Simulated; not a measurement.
Consider the ligand exchange at the Si–C bond: `C[SiH](N)[CH2][AlH2]` + H₂S → `C[SiH](N)S` + `[CH3][AlH2]`.

Calculated with an electronic-structure code (gas phase, PBE0-D4/def2-TZVP geometries, no zero-point term in ΔE). CBS: MP2 limit from def2 TZ/QZ plus the TZ coupled-cluster correction, frozen cores. This one scheme is used for every species. DFT in def2-TZVPP. B3LYP here is the variant with VWN-RPA as its local correlation; programs differ in this. One conformer a species, not always the lowest.

| level | ΔE (kJ/mol) |
| --- | --- |
| PBE-D4 | -55.8 |
| B3LYP-D4 | -55.7 |
| ωB97M-V | -53.5 |
| HF/def2-TZVPP | -63.0 |
| MP2/def2-TZVPP | -54.2 |
| HF/def2-QZVPP | -62.7 |
| SCS-MP2/def2-QZVPP | -56.0 |
| HF/CBS(def2) | -62.6 |

(1) What does CCSD(T)/CBS give? (Best estimate.)

Largest T1 diagnostic among the species: 0.010.

## Answers

(1) The calculation gave: -53.7 kJ/mol. The listed levels differ from it by -2.1, -2.0, 0.2, -9.3, -0.5, -9.0, -2.3, -8.9 kJ/mol.

In def2-TZVPP, CCSD(T) changes the Hartree–Fock value by +12.3 kJ/mol (the triples alone add +1.1 kJ/mol) and MP2 changes it by +8.8 kJ/mol. The D4 term adds +6.1 kJ/mol with B3LYP and +3.8 kJ/mol with PBE0; it sums over pairs of atoms, weighted by their polarisabilities, and B3LYP, whose exchange is more repulsive, gets the larger term.

CCSD(T)/CBS has its own doubt, a few kJ/mol and more with outer-core shells, so smaller differences from it don't rank the levels.

Wall-clock times of runs on species here (3 to 15 atoms): PBE-D4/def2-TZVPP single point (4 runs), 0.2 to 3.6 s each on 2 to 4 threads; CCSD(T)/def2-QZVPP single point (2 runs), 8 s to 6.2 min each on 2 threads. The processor was Arm Neoverse V2 (where recorded). Some hosts were shared, so the times are rough. The program was a development build.
